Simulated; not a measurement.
`B[SiH2]CCl`. Charge 0, multiplicity 1. The structure was optimised at the PBE0-D4/def2-TZVP level. It is one conformer, not always the lowest.

```xyz
10

B     0.794   -0.746    1.093
Si   -0.385   -0.767   -0.542
C    -0.456    1.149   -0.538
Cl    0.961    1.411    0.576
H     0.264   -0.669    2.164
H     1.931   -1.118    1.063
H     0.220   -1.199   -1.834
H    -1.762   -1.336   -0.489
H    -1.319    1.584   -0.036
H    -0.247    1.692   -1.457
```

Q: What is the dipole moment at B3LYP/def2-TZVPP? (Estimate.)

A: The calculation gave: 2.19 D, with components (-1.06, 1.55, -1.12) D in this frame, pointing from negative to positive charge.

Q: And with PBE, r2SCAN, ωB97M-V? (Estimate.)

A: The calculation gave: PBE 2.26 D, r2SCAN 2.27 D, ωB97M-V 2.18 D.

Q: Give the Mulliken charges with B3LYP, ωB97M-V, PBE in def2-TZVPP. (An estimate is asked.)

A: The calculation gave: 
```
atom  B3LYP  ωB97M-V    PBE
  B1  -0.19    -0.34  -0.21
 Si2   0.21     0.14   0.15
  C3  -0.24    -0.30  -0.21
 Cl4   0.00     0.04   0.04
  H5   0.04     0.10   0.04
  H6   0.05     0.10   0.04
  H7  -0.08    -0.03  -0.07
  H8  -0.08    -0.03  -0.06
  H9   0.15     0.17   0.14
 H10   0.14     0.16   0.14
```

B3LYP here is the variant with VWN-RPA as its local correlation; programs differ in this.

All numbers were calculated with an electronic-structure code.

Wall times of runs on this molecule (10 atoms): PBE0-D4/def2-TZVPP single point, 4.1 s; B97M-V/def2-TZVPP single point, 15 s; wB97M-V/def2-TZVPP single point, 17 s; PBE0-D4/def2-TZVP relaxation, 49 s; PBE0-D4/def2-TZVP vibrational analysis, 2.9 min. They ran on 2 threads of Arm Neoverse V2. The hosts were shared with other jobs. The program was a development build.
